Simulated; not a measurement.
Born–Oppenheimer molecular dynamics of CH6OS2Si (11 atoms, charge 0, multiplicity 1). It goes on from the last frame of an earlier run, with new velocities.

Computed with RKS PBE-D4/6-31G*.

```json
{
  "ensemble": "NVT, Langevin thermostat",
  "time step": "0.25 fs",
  "steps asked": "166",
  "set temperature": "700 K",
  "friction": "0.001 /fs",
  "seed": "987485"
}
```

First frame:

```xyz
11
Properties=species:S:1:pos:R:3
C -1.246 0.092 1.721
S 0.268 -0.793 1.091
Si 0.572 0.170 -0.838
O -0.368 -0.191 -2.168
S 2.581 -0.173 -1.634
H -2.074 -0.411 1.241
H -1.165 0.184 2.734
H -1.271 1.115 1.316
H 0.158 1.587 -0.500
H -0.199 -1.117 -2.529
H 3.250 -0.428 -0.512
```

Problem. What does the run give?

Solution. The run went to its last step.

| Property | Result |
| --- | --- |
| steps done | 166 |
| time covered | 41.5 fs |
| mean temperature over the second half | 600 K |
| spread of the potential energy over the second half | 9.7 meV per atom |
| mean potential energy of the second half above the start | 22.4 meV per atom |

The mean temperature of the second half is 14 % below the set value. A run of 0.042 ps of so small a system gives no equilibrium averages.

Problem. What happens to the structure?

Solution. The same pairs are bonded in the first frame and the last. Pairs count as bonded within 1.25 times the sum of covalent radii (0.12 Å more for H–H). This is one draw of velocities; another would differ in detail.

Problem. How do temperature and energy run in time?

Solution. 
```
time (fs)  T (K)  potential energy less start (eV)
      0.0    636                             0.000
      3.2    663                            -0.042
      6.5    461                             0.256
      9.8    487                             0.223
     13.0    452                             0.275
     16.2    455                             0.319
     19.5    529                             0.210
     22.8    627                             0.088
     26.0    653                             0.159
     29.2    583                             0.264
     32.5    548                             0.358
     35.8    608                             0.288
     39.0    558                             0.377
```

Run time: 6.3 min on 2 threads of Arm Neoverse N1 (shared host), peak memory 0.14 GiB.
